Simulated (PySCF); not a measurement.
Bonds: Co1-C2, Co1-C3, Co1-C4, Co1-C5, Co1-C6, Co1-C12, Co1-C15, Co1-C18, Co1-C21, C2-C3, C2-C6, C3-C4, C4-C5, C5-C6, C12-F13, C12-F14, C12-C15, C15-F16, C15-F17, C18-F19, C18-F20, C18-C21, C21-F22, C21-F23. C2 carries H7; C3 carries H8; C4 carries H9; C5 carries H10; C6 carries H11.

Geometry: PBE0-D3(BJ)/def2-SVP; GIAO shifts from PySCF 2.14.0 with density-fitted response routines, gas phase, non-relativistic, averaged over equivalent atoms.

At PBE0/pcSseg-1 (pcSseg-2 on Co) (387 basis functions):
```csv
atoms,δ (ppm)
Co1,-3103.0
C12/C15/C18/C21,134.0
C2/C3/C4/C5/C6,98.3
H7/H8/H9/H10/H11,5.09
F13/F14/F16/F17/F19/F20/F22/F23,-122.7
```

Referencing at the same level of theory: [Co(CN)6]3- for ⁵⁹Co (σref -6792.94); ¹³C (σref 184.41), ¹H (σref 31.27) against TMS; ¹⁹F (σref 177.25) vs CFCl3.

Task: Predict the values at B3LYP/pcSseg-1 (pcSseg-2 on Co) on the same geometry.

Result: 
```csv
atoms,δ at B3LYP/pcSseg-1 (pcSseg-2 on Co),change
Co1,-2850.8,+252.2
C12/C15/C18/C21,136.9,+2.9
C2/C3/C4/C5/C6,100.3,+2.0
H7/H8/H9/H10/H11,5.05,-0.04
F13/F14/F16/F17/F19/F20/F22/F23,-122.1,+0.6
```

Shifts are taken against calculated references (same method and geometry level): ⁵⁹Co (σref -6330.60) against [Co(CN)6]3-; ¹³C (σref 179.24) and ¹H (σref 31.38) against TMS; CFCl3 for ¹⁹F (σref 171.94).

The largest change is at Co1 (Co bonded to 9 C). Cost: 387 basis functions.

The averaged H atoms aren't alike in the static structure (σ from 25 to 27 ppm); the average presumes fast exchange among these sites. Unscaled 19F shifts against computed CFCl3 carry errors that often reach 10 to 50 ppm.

Wall times with 23 atoms in the input: B3LYP/pcSseg-1 Co:pcSseg-2 NMR shielding, 1.8 min; PBE0/pcSseg-1 Co:pcSseg-2 NMR shielding, 2.7 min. They ran on 2 threads of AMD EPYC 9R45. This isn't a like-for-like benchmark. The hosts were shared with other jobs.
